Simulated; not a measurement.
Problem. These are the eigenvalues of the occupied orbitals of an atom or ion with whole-number occupations (eV). All-electron calculation, scalar-relativistic Kohn-Sham, RPBE, spin-unpolarised, spherical densities, finite nucleus; Fermi nuclear charge, rms radius of each element as measured or else 0.836 A^(1/3) + 0.57 fm. Program: a radial shooting solver on a logarithmic mesh with Libxc functionals.

orbital  eigenvalue
1s        -201837.9
2s        -41468.88
2p        -30736.41
3s        -11168.53
3p        -8313.141
3d        -6644.901
4s        -3223.747
4p        -2300.756
4d        -1666.571
4f        -1086.862
5s        -855.5446
5p        -547.1972
5d        -314.6839
6s        -166.8212
5f        -103.0116
6p         -81.6812
6d         -20.4989
7s         -17.6265
7p          -4.1250

Which element is it, and in what charge state? The configuration may be excited.

Solution. Z = 114, flerovium, charge 0: Fl in [Rn] 5f14 6d9 7s2 7p3. The list shows which subshells hold electrons but not how many an open one holds; the 1s level, -7417.4 hartree, gives Z - s = 121.8 by -(Z - s)^2/2, which with screening and relativity narrows Z to a few neighbours, and the depths of the outer levels then fix element, charge and occupations together.

Cost: the run behind this took 0.26 s of wall time on one thread (processor not recorded).
